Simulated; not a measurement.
Input (SVWN5/def2-TZVP):

Input:
```yaml
crystal:
  periodic: [false, false, false]
  atoms:
    - {symbol: C, position_ang: [2.76109229, -0.22450015, -0.04210600]}
    - {symbol: C, position_ang: [1.43390931, 0.09403131, -0.74031654]}
    - {symbol: C, position_ang: [0.53629839, 0.94397276, 0.10783831]}
    - {symbol: C, position_ang: [-0.64509923, 0.61690295, 0.62738137]}
    - {symbol: C, position_ang: [-1.39360773, -0.67220471, 0.46797938]}
    - {symbol: C, position_ang: [-2.71145324, -0.48763031, -0.29332900]}
    - {symbol: H, position_ang: [2.59001268, -0.80238911, 0.86786105]}
    - {symbol: H, position_ang: [3.42116469, -0.80004356, -0.69395632]}
    - {symbol: H, position_ang: [3.28431216, 0.69152826, 0.24107636]}
    - {symbol: H, position_ang: [1.64570166, 0.62716612, -1.67364831]}
    - {symbol: H, position_ang: [0.93734558, -0.83490937, -1.02355781]}
    - {symbol: H, position_ang: [0.92511536, 1.93505301, 0.32973650]}
    - {symbol: H, position_ang: [-1.15534438, 1.36785234, 1.22603184]}
    - {symbol: H, position_ang: [-1.61434888, -1.07695848, 1.46178250]}
    - {symbol: H, position_ang: [-0.78024745, -1.41884764, -0.03802993]}
    - {symbol: H, position_ang: [-3.34978795, 0.24779879, 0.20137510]}
    - {symbol: H, position_ang: [-2.52476558, -0.13365703, -1.30876710]}
    - {symbol: H, position_ang: [-3.26599662, -1.42602441, -0.35458903]}
basis:
  gaussian:
    orbitals: def2-TZVP
hamiltonian:
  xc: {name: SVWN5}
relax: {f_tol: 0.003, max_steps: 100}
```

Output:

```
Functional definition: SVWN5
integrals: 0.20 GiB planned
1608 factors; their error is unknown
0.16 GiB of the device are held for the grids
1.46 GiB of device memory are held for the factors and their scratch space
mean field: 1.34 GiB planned
mean field evaluation 1: about -6334.0539 eV, gradient 1.0e2 eV
mean field evaluation 2: about -6291.2241 eV, gradient 1.6e2 eV
mean field evaluation 4: about -6358.7851 eV, gradient 9.7e0 eV
mean field evaluation 8: about -6358.9929 eV, gradient 4.4e-1 eV
mean field evaluation 16: about -6358.9294 eV, gradient 1.1e-2 eV
mean field -6358.92936077 eV, -233.6863437710 hartree, gradient 4.7e-6 eV, S^2 0.000000; 0 other end points of the search recorded, 0 dependent functions left out
the calculation of the forces begins
reference -6358.92940869 eV, -233.6863455322 hartree; 24, 24 occupied and 234, 234 virtual orbitals, 1608 factors
relax step   1: F+E_penalty+E_count = -6358.92936077 eV  Δ(F+E_penalty+E_count) = +0.000e0 eV  max|allowed force component| = 8.040e-1 eV/Å  Δτ_max = 0.0000 Å  (34 SCF iters, accepted)
these checks for a lower state are left out or cut short: starts, cluster_reference, orbital_swaps, neighbouring_geometries, increment
integrals: 0.20 GiB planned
1608 factors; their error is unknown
0.17 GiB of the device are held for the grids
1.46 GiB of device memory are held for the factors and their scratch space
mean field: 1.35 GiB planned
mean field -6358.96771702 eV, -233.6877533372 hartree, gradient 2.3e-5 eV, S^2 0.000000; 0 other end points of the search recorded, 0 dependent functions left out
the calculation of the forces begins
reference -6358.96776502 eV, -233.6877551013 hartree; 24, 24 occupied and 234, 234 virtual orbitals, 1608 factors
relax step   2: F+E_penalty+E_count = -6358.96771702 eV  Δ(F+E_penalty+E_count) = -3.836e-2 eV  max|allowed force component| = 3.556e-1 eV/Å  Δτ_max = 0.0422 Å  (33 SCF iters, accepted)
these checks for a lower state are left out or cut short: starts, cluster_reference, orbital_swaps, neighbouring_geometries, increment
integrals: 0.20 GiB planned
1608 factors; their error is unknown
0.17 GiB of the device are held for the grids
1.47 GiB of device memory are held for the factors and their scratch space
mean field: 1.35 GiB planned
mean field evaluation 32: about -6359.0462 eV, gradient 6.3e-3 eV
mean field -6358.97377242 eV, -233.6879758691 hartree, gradient 1.9e-5 eV, S^2 0.000000; 0 other end points of the search recorded, 0 dependent functions left out
the calculation of the forces begins
reference -6358.97382052 eV, -233.6879776369 hartree; 24, 24 occupied and 234, 234 virtual orbitals, 1608 factors
relax step   3: F+E_penalty+E_count = -6358.97377242 eV  Δ(F+E_penalty+E_count) = -6.055e-3 eV  max|allowed force component| = 2.553e-2 eV/Å  Δτ_max = 0.0220 Å  (32 SCF iters, accepted)
these checks for a lower state are left out or cut short: starts, cluster_reference, orbital_swaps, neighbouring_geometries, increment
integrals: 0.20 GiB planned
1608 factors; their error is unknown
0.17 GiB of the device are held for the grids
1.47 GiB of device memory are held for the factors and their scratch space
mean field: 1.35 GiB planned
mean field -6358.97415001 eV, -233.6879897454 hartree, gradient 2.2e-5 eV, S^2 0.000000; 0 other end points of the search recorded, 0 dependent functions left out
the calculation of the forces begins
reference -6358.97419814 eV, -233.6879915140 hartree; 24, 24 occupied and 234, 234 virtual orbitals, 1608 factors
relax step   4: F+E_penalty+E_count = -6358.97415001 eV  Δ(F+E_penalty+E_count) = -3.776e-4 eV  max|allowed force component| = 1.483e-2 eV/Å  Δτ_max = 0.0103 Å  (32 SCF iters, accepted)
these checks for a lower state are left out or cut short: starts, cluster_reference, orbital_swaps, neighbouring_geometries, increment
integrals: 0.20 GiB planned
1608 factors; their error is unknown
0.17 GiB of the device are held for the grids
1.46 GiB of device memory are held for the factors and their scratch space
mean field: 1.35 GiB planned
mean field -6358.97441099 eV, -233.6879993364 hartree, gradient 2.2e-5 eV, S^2 0.000000; 0 other end points of the search recorded, 0 dependent functions left out
the calculation of the forces begins
reference -6358.97445912 eV, -233.6880011049 hartree; 24, 24 occupied and 234, 234 virtual orbitals, 1608 factors
relax step   5: F+E_penalty+E_count = -6358.97441099 eV  Δ(F+E_penalty+E_count) = -2.610e-4 eV  max|allowed force component| = 3.139e-2 eV/Å  Δτ_max = 0.0199 Å  (33 SCF iters, accepted)
these checks for a lower state are left out or cut short: starts, cluster_reference, orbital_swaps, neighbouring_geometries, increment
integrals: 0.20 GiB planned
1608 factors; their error is unknown
0.17 GiB of the device are held for the grids
1.46 GiB of device memory are held for the factors and their scratch space
mean field: 1.35 GiB planned
mean field -6358.97473731 eV, -233.6880113281 hartree, gradient 1.6e-5 eV, S^2 0.000000; 0 other end points of the search recorded, 0 dependent functions left out
the calculation of the forces begins
reference -6358.97478545 eV, -233.6880130974 hartree; 24, 24 occupied and 234, 234 virtual orbitals, 1608 factors
relax step   6: F+E_penalty+E_count = -6358.97473731 eV  Δ(F+E_penalty+E_count) = -3.263e-4 eV  max|allowed force component| = 2.395e-2 eV/Å  Δτ_max = 0.0193 Å  (32 SCF iters, accepted)
these checks for a lower state are left out or cut short: starts, cluster_reference, orbital_swaps, neighbouring_geometries, increment
integrals: 0.20 GiB planned
1608 factors; their error is unknown
0.17 GiB of the device are held for the grids
1.46 GiB of device memory are held for the factors and their scratch space
mean field: 1.35 GiB planned
mean field evaluation 64: about -6359.0450 eV, gradient 7.9e-3 eV
mean field -6358.97504290 eV, -233.6880225585 hartree, gradient 2.0e-5 eV, S^2 0.000000; 0 other end points of the search recorded, 0 dependent functions left out
the calculation of the forces begins
reference -6358.97509107 eV, -233.6880243287 hartree; 24, 24 occupied and 234, 234 virtual orbitals, 1608 factors
relax step   7: F+E_penalty+E_count = -6358.97504290 eV  Δ(F+E_penalty+E_count) = -3.056e-4 eV  max|allowed force component| = 1.968e-2 eV/Å  Δτ_max = 0.0344 Å  (31 SCF iters, accepted)
these checks for a lower state are left out or cut short: starts, cluster_reference, orbital_swaps, neighbouring_geometries, increment
integrals: 0.20 GiB planned
1608 factors; their error is unknown
0.17 GiB of the device are held for the grids
1.46 GiB of device memory are held for the factors and their scratch space
mean field: 1.35 GiB planned
mean field -6358.97512280 eV, -233.6880254949 hartree, gradient 1.2e-5 eV, S^2 0.000000; 0 other end points of the search recorded, 0 dependent functions left out
the calculation of the forces begins
reference -6358.97517097 eV, -233.6880272650 hartree; 24, 24 occupied and 234, 234 virtual orbitals, 1608 factors
relax step   8: F+E_penalty+E_count = -6358.97512280 eV  Δ(F+E_penalty+E_count) = -7.990e-5 eV  max|allowed force component| = 1.032e-2 eV/Å  Δτ_max = 0.0134 Å  (32 SCF iters, accepted)
these checks for a lower state are left out or cut short: starts, cluster_reference, orbital_swaps, neighbouring_geometries, increment
integrals: 0.20 GiB planned
1608 factors; their error is unknown
0.17 GiB of the device are held for the grids
1.46 GiB of device memory are held for the factors and their scratch space
mean field: 1.35 GiB planned
mean field -6358.97514543 eV, -233.6880263264 hartree, gradient 2.3e-5 eV, S^2 0.000000; 0 other end points of the search recorded, 0 dependent functions left out
the calculation of the forces begins
reference -6358.97519359 eV, -233.6880280963 hartree; 24, 24 occupied and 234, 234 virtual orbitals, 1608 factors
relax step   9: F+E_penalty+E_count = -6358.97514543 eV  Δ(F+E_penalty+E_count) = -2.263e-5 eV  max|allowed force component| = 2.737e-3 eV/Å  Δτ_max = 0.0061 Å  (32 SCF iters, accepted)
integrals: 0.20 GiB planned
1608 factors; their error is unknown
0.17 GiB of the device are held for the grids
1.46 GiB of device memory are held for the factors and their scratch space
mean field: 1.35 GiB planned
mean field evaluation 96: about -6358.4995 eV, gradient 1.4e1 eV
mean field -6358.97514543 eV, -233.6880263264 hartree, gradient 2.1e-5 eV, S^2 0.000000; 1 other end points of the search recorded, 0 dependent functions left out
the calculation of the forces begins
reference -6358.97519359 eV, -233.6880280963 hartree; 24, 24 occupied and 234, 234 virtual orbitals, 1608 factors
Total energy: -6358.97519359 eV, -233.6880280963 hartree
Atom 0 at     2.774568    -0.184887    -0.029159 Å, force     0.000303     0.001474     0.001455 eV/Å
Atom 1 at     1.439578     0.044943    -0.707396 Å, force    -0.000919    -0.001461    -0.000466 eV/Å
Atom 2 at     0.546841     0.903475     0.105514 Å, force    -0.001447    -0.000662     0.001342 eV/Å
Atom 3 at    -0.650832     0.588392     0.597201 Å, force     0.001439     0.000778    -0.001287 eV/Å
Atom 4 at    -1.395415    -0.678511     0.408967 Å, force     0.001103    -0.001174    -0.000776 eV/Å
Atom 5 at    -2.730017    -0.454248    -0.271893 Å, force    -0.000546     0.002012     0.000187 eV/Å
Atom 6 at     2.643122    -0.716142     0.927353 Å, force     0.000286     0.001536    -0.001754 eV/Å
Atom 7 at     3.455871    -0.777873    -0.659704 Å, force     0.000107    -0.000021     0.000637 eV/Å
Atom 8 at     3.273027     0.773353     0.194790 Å, force    -0.000935    -0.002737    -0.000614 eV/Å
Atom 9 at     1.614155     0.530784    -1.687066 Å, force    -0.000369    -0.001281     0.000877 eV/Å
Atom 10 at     0.954741    -0.922067    -0.927992 Å, force     0.001145     0.002467    -0.000511 eV/Å
Atom 11 at     0.948660     1.900301     0.339339 Å, force     0.000599     0.000338    -0.000410 eV/Å
Atom 12 at    -1.175267     1.350645     1.191955 Å, force    -0.000611    -0.000170     0.000489 eV/Å
Atom 13 at    -1.571380    -1.144433     1.398019 Å, force     0.000464    -0.000092    -0.001524 eV/Å
Atom 14 at    -0.792715    -1.402376    -0.166891 Å, force    -0.001389     0.001033     0.002159 eV/Å
Atom 15 at    -3.345413     0.265114     0.294359 Å, force     0.001272    -0.002091    -0.001660 eV/Å
Atom 16 at    -2.590440    -0.039640    -1.283349 Å, force    -0.000365    -0.000412     0.002283 eV/Å
Atom 17 at    -3.304781    -1.389689    -0.361283 Å, force    -0.000138     0.000464    -0.000428 eV/Å
Dipole moment:     0.004056    -0.058190    -0.027409 e Å
```
